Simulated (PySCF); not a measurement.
**NMR parameters of cyclo-(Cl2SnS)2**

cyclo-(Cl2SnS)2, Cl4S2Sn2.

Bonds: Sn1-Cl2 2.323 Å, Sn1-Cl3 2.323 Å, Sn1-S4 2.420 Å, Sn1-S8 2.420 Å, S4-Sn5 2.421 Å, Sn5-Cl6 2.322 Å, Sn5-Cl7 2.323 Å, Sn5-S8 2.421 Å.

GIAO calculations in PySCF 2.14.0 with density-fitted response routines on the PBE0-D3(BJ)/def2-SVP structure: isolated species, scalar relativity only through the core potential, equivalent atoms averaged; basis pcSseg-1 (def2-TZVP on Sn).

(1) Give the isotropic shieldings (ppm) with KT2, PBE0.

(2) And the chemical shifts, against references computed in the same way?

(3) Which part of the shielding of Cl2/Cl3/Cl6/Cl7 depends on the functional?

Answers

(1) 
```tsv
atoms	environment	KT2	PBE0
Cl2/Cl3/Cl6/Cl7	chlorine bonded to Sn	689	760
S4/S8	sulfur bonded to 2 Sn	199	268
HOMO–LUMO gap (eV)	–	2.96	5.04
```

(2) 
| atoms | nucleus, reference | KT2 | PBE0 |
| --- | --- | --- | --- |
| Cl2/Cl3/Cl6/Cl7 | $^{35}$Cl, HCl | 254 | 183 |
| S4/S8 | $^{33}$S, CS2 | 320 | 228 |

(3) Diamagnetic: KT2 1150, PBE0 1147 ppm; paramagnetic: KT2 -461, PBE0 -387 ppm. The diamagnetic part, set mainly by inner electrons, hardly moves; the paramagnetic part goes with low-lying magnetically allowed excitations and carries the spread.

Sn is described by an effective core potential, so it has no shielding of its own here; spin–orbit effects on the atoms bonded to it, which can be large, are absent, and the values of these neighbours are rough.

Wall time of the runs with 8 atoms in the input: PBE0/pcSseg-1 Sn:def2-TZVP NMR shielding, 71 s; KT2/pcSseg-1 Sn:def2-TZVP NMR shielding, 72 s. They ran on one thread of Arm Neoverse V1. Each time covers all that its run computed. The hosts were shared, so the times are rough.
